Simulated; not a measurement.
Results of a calculation; reference values are marked as such.
All-electron atom: Rf II in [Rn] 5f14 7s2 7p1 (not the ground configuration).

Level of theory: Dirac Kohn-Sham, LDA (Slater exchange, Perdew-Wang correlation), spin-unpolarised, spherical densities, finite nucleus; open shells fill j = l - 1/2 first; Fermi nuclear charge, rms radius 5.95 fm (estimated from 0.836 A^(1/3) + 0.57 fm) (a radial shooting solver on a logarithmic mesh with Libxc functionals).

Energy parts (eV):
| part | energy |
|---|---|
| total | -1052920.40 |
| kinetic | 1396161.27 |
| electron-nucleus | -2817035.04 |
| Hartree | 383915.41 |
| exchange-correlation | -15962.03 |

Orbitals (lengths in bohr, moments of r in powers of bohr):
orbital	occ.	eigenvalue (eV)	<r^4>	<r>
1s1/2	2	-157020.8	9.915e-08	0.01125
2s1/2	2	-30815.98	0.00001252	0.04628
2p1/2	2	-29915.68	6.801e-06	0.03663
2p3/2	4	-22731.73	0.00001647	0.04864
3s1/2	2	-8079.551	0.0004461	0.1215
3p1/2	2	-7650.783	0.0003668	0.1130
3p3/2	4	-5943.692	0.0006952	0.1345
3d3/2	4	-5267.541	0.0004256	0.1151
3d5/2	6	-4950.148	0.0005052	0.1211
4s1/2	2	-2208.092	0.008565	0.2614
4p1/2	2	-2004.492	0.008408	0.2576
4p3/2	4	-1532.760	0.01473	0.2979
4d3/2	4	-1211.924	0.01441	0.2905
4d5/2	6	-1130.280	0.01663	0.3018
4f5/2	6	-707.1841	0.01471	0.2827
4f7/2	8	-683.9783	0.01573	0.2880
5s1/2	2	-531.5804	0.1335	0.5257
5p1/2	2	-444.7905	0.1509	0.5385
5p3/2	4	-317.5859	0.2690	0.6223
5d3/2	4	-190.6876	0.3956	0.6730
5d5/2	6	-172.1248	0.4666	0.7009
5f5/2	6	-30.0604	2.088	0.9262
5f7/2	8	-27.0588	2.427	0.9554
6s1/2	2	-88.0094	3.050	1.143
6p1/2	2	-60.8646	4.641	1.255
6p3/2	4	-40.0532	10.21	1.521
7s1/2	2	-13.9823	138.4	2.941
7p1/2	1	-8.9232	305.9	3.558
7p3/2	0	-6.8240	605.8	4.242

The highest occupied level is 7p1/2 at -8.923 eV. Summed over all electrons, <r^2> = 77.26 bohr^2, which gives a Langevin (diamagnetic) susceptibility term of -61.2 x 10^-6 cm^3/mol. The density falls to 0.001 e/bohr^3 at r = 4.79 bohr. The electron density at the nucleus is 1.711e+07 e/bohr^3.

Time and hardware: the calculation behind this took 0.25 s of wall time on one thread (processor not recorded).
